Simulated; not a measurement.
Reactions of C2H8Si (`C[SiH2]C`).

Isolated molecules relaxed with PBE0-D4/def2-TZVP; ΔE leaves out vibrations. CBS: MP2 limit from def2 TZ/QZ plus the TZ coupled-cluster correction, frozen cores. This one scheme is used for every species, atoms too. Functionals use def2-TZVPP. Open shells (•) are unrestricted, without spin–orbit coupling. Spin–orbit coupling would lower the free atoms: a little for C, Si. Bonds to Se are less sure, by a few kJ/mol each and by 10 to 20 or more in all where they break to atoms, as the def2 sets lack core-valence functions. Scalar relativity is left out up to krypton. One conformer a species, not always the lowest.

| reaction | r2SCAN-D4 (kJ/mol) | CCSD/CBS(def2) (kJ/mol) | PBE0-D4 (kJ/mol) | B2PLYP (kJ/mol) |
| --- | --- | --- | --- | --- |
| `C[SiH2]C` → `CC[SiH3]` | 57 | 53 | 53 | 53 |
| `C[SiH2]C` + `OCO` → `C[SiH2]OCO` + CH₄ | -98 | -98 | -89 | -100 |
| `C[SiH2]C` → `CC` + `[SiH2]` | 302 | 274 | 290 | 273 |
| `C[SiH2]C` + `[CH3]`• → `C[SiH]C`• + CH₄ | -60 | -55 | -69 | -61 |
| `C[SiH2]C` + `S[SiH](Cl)Cl` → `C[SiH2]S[SiH](Cl)Cl` + CH₄ | -81 | -77 | -83 | -74 |
| `C[SiH2]C` + `P[SeH]` → `C[Se]P` + `C[SiH3]` | 45 | 44 | 44 | 42 |
| `C[SiH2]C` + `NBC1N[SiH2]1` → `C[SiH2]BN` + `CC1N[SiH2]1` | 73 | 71 | 67 | 72 |
| `C[SiH2]C` → 2 C• + 8 H• + Si• | 3907 | 3874 | 3895 | 3867 |
| `C[SiH2]C` → `[CH3]`• + `C[SiH2]`• | 365 | 388 | 382 | 379 |
| `C[SiH2]C` + `[SiH3]`• → `C[SiH]C`• + SiH₄ | 6 | 7 | 5 | 6 |

Task: Give the CCSD(T)/CBS values in the same order. (Best estimate.)

Result: Computed: 53, -97, 279, -59, -81, 43, 71, 3907, 396, 7 kJ/mol.

Largest T1 diagnostic: 0.015, for `[SiH3]`•.

Wall-clock times of runs on species here (3 to 13 atoms): PBE0-D4/def2-TZVPP single point (20 runs), 0.25 to 4.6 s each on 2 to 4 threads, plus one NVIDIA H100 GPU for one of the runs; PBE0-D4/def2-TZVP vibrational analysis (16 runs), 0.9 s to 3.3 min each on 2 to 4 threads. They ran on various AMD EPYC, Arm Neoverse and Intel Xeon processors (where recorded). Some hosts and some GPUs were shared, so the times are rough. The program was a development build.
